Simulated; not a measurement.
Ideal-gas functions of BClFH$_{3}$Si (`FB[SiH2]Cl`) at 800 K and 1 bar, from a frequency run at PBE0-D4/def2-TZVP.

Molar mass 96.37 g/mol, point group Cs (symmetry number 1), electronic degeneracy 1, moments of inertia 68.348, 203.952, 266.455 u Å². Harmonic wavenumbers (cm⁻¹, unscaled): 75, 93, 362, 384, 511, 598, 680, 827, 842, 926, 1103, 1337, 2216, 2221, 2571.

Use S(trans) = R[1.5 ln M + 2.5 ln T − 1.1517]; rotational temperatures θ = 24.2544 K / I; S(rot) = R[ln(√π/σ · √(T³/θAθBθC)) + 1.5]; for each mode x = 1.438777 ν̃/T, S = R[x/(eˣ − 1) − ln(1 − e⁻ˣ)] and H = RT x/(eˣ − 1); 1 cm⁻¹ = 0.0119627 kJ/mol; R = 8.31446 J/(mol·K).

Q: By hand: the entropy, in J/(mol·K).

A: Translation 186.3. Rotation: θ = 0.3549, 0.1189, 0.091 K, giving 123.7. Vibration, mode by mode: 24.98, 23.19, 12.03, 11.56, 9.30, 8.10, 7.14, 5.74, 5.62, 4.97, 3.86, 2.77, 0.78, 0.78, 0.46, in all 121.3. Electronic 0.0. Sum 431.3 J/(mol·K).

Q: By hand: H − E and G − E in kJ/mol, counted from the electronic energy.

A: Zero-point energy ½ × 14746 × 0.0119627 = 88.2; thermal vibration 46.1; translation, rotation and pV give 4 RT = 26.6. H − E = 160.9 kJ/mol, and G − E = 160.9 − 800 × 431.3/1000 = -184.1 kJ/mol.

Vibration gives 28 % of the entropy, 48.2 J/(mol·K) of it from the modes under 150 cm⁻¹: soft modes count most, and the harmonic formula is weakest for them. The sum counts one conformer and one mirror image; others add a mixing term.

Wall-clock times of runs on this molecule (7 atoms): PBE0-D4/def2-TZVP relaxation, 22 s; PBE0-D4/def2-TZVP vibrational analysis, 77 s. They ran on 2 threads of Arm Neoverse V2. The hosts were shared, so the times are rough. The program was a development build.
